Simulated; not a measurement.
System: C$_{3}$H$_{5}$Cl, charge 0, singlet. C3H5Cl (2-chloroprop-1-ene, SMILES CC(=C)Cl).
B3LYP-D3(BJ)/def2-TZVP minimum from the program:
```xyz
9

C      0.9880    -0.9675     0.9154
C     -0.0105    -0.3385     0.3153
C     -1.4675    -0.5820     0.5216
Cl     0.3336     0.9251    -0.8573
H      2.0220    -0.7327     0.7111
H      0.7736    -1.7450     1.6368
H     -1.9639     0.3254     0.8715
H     -1.6170    -1.3728     1.2565
H     -1.9458    -0.8738    -0.4155
```
Charge 0, spin multiplicity 1.

Atomisation energy term by term, kcal/mol (programs: the program). UHF or UKS for unpaired electrons; spin-orbit terms are left out. Cores are frozen in correlated methods. Rows without X2C or -DK are non-relativistic. CBS(X,Y): correlation extrapolated as X^-3, Hartree-Fock from the larger set. A bracket is a step between two methods taken in the basis named. '+ core + X2C': CCSD(T) terms for core correlation (cc-pwCVTZ, 1s frozen past Ne) and scalar relativity (cc-pVTZ-DK). Where a partner has so few electrons that a lower coupled-cluster level is exact, that level stands in.

| term | basis | kcal/mol |
|---|---|---|
| Hartree-Fock | cc-pV(Q+d)Z | 626.94 |
| CCSD correlation | CBS(cc-pV(T+d)Z,cc-pV(Q+d)Z) | 199.38 |
| (T) | CBS(cc-pV(T+d)Z,cc-pV(Q+d)Z) | 14.65 |
| CCSDT(Q) - CCSD(T) | cc-pV(D+d)Z | 0.54 |
| core correlation | cc-pwCVTZ | 3.63 |
| scalar relativity | X2C, cc-pVTZ-DK | -0.72 |
| minus zero-point energy | B3LYP-D3(BJ)/def2-TZVP, harmonic | -44.39 |
| sum: D0 |  | 800.0 |
